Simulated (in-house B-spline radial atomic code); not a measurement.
Orbital energies and mean radii along the 70-electron series, configuration [Xe] 4f14 5d2. The effective charge is n√(-2ε), a non-relativistic measure. Computed with an all-electron radial atomic-structure program (B-spline basis): Dirac-Hartree-Fock, average of the configuration, finite nuclei.

For ions that NIST doesn't list, the configuration is carried over from the isoelectronic series.

```tsv
ion	Z	energy of 4f5/2 (Eh)	mean radius of 4f5/2 (bohr)	energy of 5d3/2 (Eh)	mean radius of 5d3/2 (bohr)	energy of 5d5/2 (Eh)	mean radius of 5d5/2 (bohr)	energy of 5p1/2 (Eh)	mean radius of 5p1/2 (bohr)	effective charge of 4f5/2
Sg36+	106	-71.178	0.26683	-44.978	0.56191	-43.892	0.57758	-57.029	0.48805	47.725
Bh37+	107	?	?	?	?	?	?	?	?	?
Hs38+	108	-77.624	0.25855	-49.189	0.54169	-47.963	0.5573	-62.406	0.46937	49.839
Mt39+	109	?	?	?	?	?	?	?	?	?
Ds40+	110	-84.322	0.25078	-53.576	0.52289	-52.199	0.53846	-68.071	0.4517	51.945
Rg41+	111	-87.765	0.24707	-55.837	0.51397	-54.379	0.52953	-71.016	0.44321	52.995
```

(1) Fill in the row of Bh37+.

(2) Fill in the row of Mt39+.

(3) How does the screening of 4f5/2 change?

Answers

(1) energy of 4f5/2 (Eh): -74.369; mean radius of 4f5/2 (bohr): 0.26262; energy of 5d3/2 (Eh): -47.061; mean radius of 5d3/2 (bohr): 0.55161; energy of 5d5/2 (Eh): -45.906; mean radius of 5d5/2 (bohr): 0.56725; energy of 5p1/2 (Eh): -59.683; mean radius of 5p1/2 (bohr): 0.47858; effective charge of 4f5/2: 48.783.

(2) energy of 4f5/2 (Eh): -80.941; mean radius of 4f5/2 (bohr): 0.2546; energy of 5d3/2 (Eh): -51.36; mean radius of 5d3/2 (bohr): 0.53212; energy of 5d5/2 (Eh): -50.06; mean radius of 5d5/2 (bohr): 0.54771; energy of 5p1/2 (Eh): -65.202; mean radius of 5p1/2 (bohr): 0.46042; effective charge of 4f5/2: 50.893.

(3) Z less the effective charge goes from 58.27 at Z = 106 to 58.00 at Z = 111.

Run times: 6 timed runs behind this took 0.95 to 1.8 s of wall time each (median 1.1 s), on one thread (processor not recorded).
